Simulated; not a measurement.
Reaction (cleavage of the Ge–Ge bond): `[OH][Ge]([GeH3])([GeH3])[GeH3]` + `N=C=O` → `O=C=[N][GeH3]` + `[OH][GeH]([GeH3])[GeH3]`

Isolated molecules relaxed with PBE0-D4/def2-TZVP; ΔE leaves out vibrations. CBS: MP2 limit from def2 TZ/QZ plus the TZ coupled-cluster correction, frozen cores. This one scheme is used for every species. Functionals use def2-TZVPP. For Ge outer-core shells are correlated without core-valence functions, which leaves a few kJ/mol of doubt a bond. Scalar relativity is left out up to krypton. Each species was taken in one conformer, which may not be the lowest.

| species | revPBE-D4 energy (Eh) |
| --- | --- |
| `[OH][Ge]([GeH3])([GeH3])[GeH3]` | -8388.68853 |
| `N=C=O` | -168.72245 |
| `O=C=[N][GeH3]` | -2246.78433 |
| `[OH][GeH]([GeH3])[GeH3]` | -6310.62228 |

Problem. Work out ΔE.

Solution. ΔE = (-2246.78433) + (-6310.62228) − (-8388.68853) − (-168.72245) = 0.00437 Eh = +11.5 kJ/mol. CCSD(T)/CBS gives -0.3 kJ/mol.

Largest T1 diagnostic among the species: 0.018.

The D4 term adds +7.8 kJ/mol with B3LYP and +4.7 kJ/mol with PBE0; it sums over pairs of atoms, weighted by their polarisabilities, and B3LYP, whose exchange is more repulsive, gets the larger term. From r2SCAN to r2SCAN0 (25 % exact exchange), in def2-TZVPP and without D4, ΔE moves by −4.4 kJ/mol.

B3LYP here is the variant with VWN-RPA as its local correlation; programs differ in this.

Wall times of runs on species here (4 to 15 atoms): revPBE-D4/def2-TZVPP single point (4 runs), 1 to 8.6 s each on 2 to 3 threads, plus one NVIDIA H100 GPU for one of the runs; PBE0-D4/def2-TZVP vibrational analysis (3 runs), 16 s to 2.1 min each on 2 to 3 threads, plus one NVIDIA H100 GPU for one of the runs. The processor was AMD EPYC 7R13 (where recorded). Some hosts and some GPUs were shared with other jobs. The program was a development build.
